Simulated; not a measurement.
Xe VII, configuration [Kr] 4d10 5s1 5p1 (not the ground configuration). All-electron calculation, scalar-relativistic Kohn-Sham, PBEsol, spin-polarised, spherical densities, finite nucleus; open shells are filled with parallel spins first (spin-orbit coupling, left out, can overturn this in heavy ions); Fermi nuclear charge, rms radius 4.7859 fm. Program: a radial shooting solver on a logarithmic mesh with Libxc functionals.

Normalised radial functions P(r) = r R(r), r in bohr:

| r | 5s down | 5p up |
|---|---|---|
| 0.001406 | 0.0408 | 0.0011 |
| 0.00186 | 0.0514 | 0.0017 |
| 0.002442 | 0.0638 | 0.0028 |
| 0.00323 | 0.0787 | 0.0046 |
| 0.00424 | 0.0950 | 0.0073 |
| 0.00561 | 0.1128 | 0.0119 |
| 0.007423 | 0.1297 | 0.0191 |
| 0.009744 | 0.1423 | 0.0299 |
| 0.01289 | 0.1461 | 0.0467 |
| 0.01692 | 0.1344 | 0.0701 |
| 0.02239 | 0.0989 | 0.1027 |
| 0.02963 | 0.0336 | 0.1428 |
| 0.03889 | -0.0563 | 0.1831 |
| 0.05145 | -0.1584 | 0.2120 |
| 0.06753 | -0.2288 | 0.2053 |
| 0.08936 | -0.2166 | 0.1357 |
| 0.1182 | -0.0787 | -0.0085 |
| 0.1552 | 0.1457 | -0.1863 |
| 0.2053 | 0.3322 | -0.3099 |
| 0.2695 | 0.2918 | -0.2545 |
| 0.3566 | -0.0360 | 0.0206 |
| 0.4718 | -0.4281 | 0.3623 |
| 0.6193 | -0.4930 | 0.4770 |
| 0.8195 | -0.0621 | 0.1895 |
| 1.076 | 0.5641 | -0.3506 |
| 1.423 | 0.9322 | -0.8059 |
| 1.883 | 0.8062 | -0.8555 |
| 2.472 | 0.4246 | -0.5492 |
| 3.27 | 0.1246 | -0.2051 |
| 4.293 | 0.0197 | -0.0423 |
| 5.68 | 0.0012 | -0.0037 |

5s down (empty): eigenvalue -85.289 eV, 4 radial nodes at r = 0.0331, 0.131, 0.348, 0.842 bohr, <r> = 1.62 bohr, 90 % of the charge inside 2.30 bohr. 5p up: eigenvalue -72.871 eV, 3 radial nodes at r = 0.117, 0.351, 0.908 bohr, <r> = 1.81 bohr, 90 % of the charge inside 2.56 bohr.

Time and hardware: the calculation behind this took 0.22 s on one thread (processor not recorded).
